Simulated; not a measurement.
The numbers below are computed, except where a source is named.
Fr32+, configuration [Kr] 4d10 4f9.

Code: a radial shooting solver on a logarithmic mesh with Libxc functionals. Model: scalar-relativistic Kohn-Sham, r2SCAN, spin-polarised, spherical densities, finite nucleus; open shells are filled with parallel spins first (spin-orbit coupling, left out, can overturn this in heavy ions); meta-GGA in the generalised Kohn-Sham scheme; Fermi nuclear charge, rms radius 5.6951 fm.

Energy parts (eV):
| part | energy |
|---|---|
| total | -645903.34 |
| kinetic | 744917.17 |
| electron-nucleus | -1562432.22 |
| Hartree | 182124.72 |
| exchange-correlation | -10513.02 |

Orbitals (lengths in bohr, moments of r in powers of bohr; r(90%) holds 90 % of the orbital's charge):
orbital,occ.,eigenvalue (eV),<r^2>,r(90%),<r>,<r^4>
1s down,1,-102511.3,0.0003057,0.0273,0.01480,2.627e-07
1s up,1,-102511.2,0.0003057,0.0273,0.01480,2.627e-07
2s up,1,-19664.12,0.004597,0.0969,0.06220,0.00003689
2s down,1,-19664.00,0.004597,0.0969,0.06220,0.00003688
2p up,3,-16792.16,0.004004,0.0934,0.05718,0.00003195
2p down,3,-16792.01,0.004004,0.0934,0.05717,0.00003193
3s up,1,-5660.732,0.02933,0.235,0.1601,0.001295
3s down,1,-5652.153,0.02927,0.235,0.1599,0.001290
3p up,3,-4847.060,0.03082,0.244,0.1630,0.001484
3p down,3,-4838.171,0.03075,0.243,0.1628,0.001478
3d up,5,-4079.699,0.02557,0.229,0.1480,0.001138
3d down,5,-4072.934,0.02549,0.228,0.1477,0.001130
4s up,1,-2120.257,0.1310,0.486,0.3412,0.02424
4s down,1,-2108.336,0.1315,0.487,0.3418,0.02441
4p up,3,-1843.067,0.1477,0.519,0.3612,0.03123
4p down,3,-1831.945,0.1482,0.520,0.3619,0.03147
4d up,5,-1545.941,0.1558,0.541,0.3690,0.03627
4d down,5,-1534.671,0.1567,0.543,0.3700,0.03667
4f up,7,-1234.343,0.1444,0.538,0.3545,0.03432
4f down,2,-1221.197,0.1457,0.540,0.3560,0.03506
5s up,0,-1054.857,0.4525,0.886,0.6373,0.2758
5s down,0,-1048.520,0.4557,0.890,0.6396,0.2799
5p up,0,-946.7457,0.5174,0.950,0.6805,0.3622
5p down,0,-941.0775,0.5217,0.954,0.6834,0.3682

The highest occupied level is 4f down at -1221.2 eV. Spin moment in Bohr magnetons: 5. For comparison, the ionisation energy in NIST's Atomic Spectra Database is 1250 eV (theoretical). In exact Kohn-Sham theory the highest level is minus the ionisation energy, but local and semilocal functionals leave it too shallow, through self-interaction and a potential that decays too fast; potentials with the right tail come closer. The electron density at the nucleus is 4.451e+06 e/bohr^3 (large components only).

Timing: the run behind this took 0.2 s of wall time on one thread (processor not recorded).
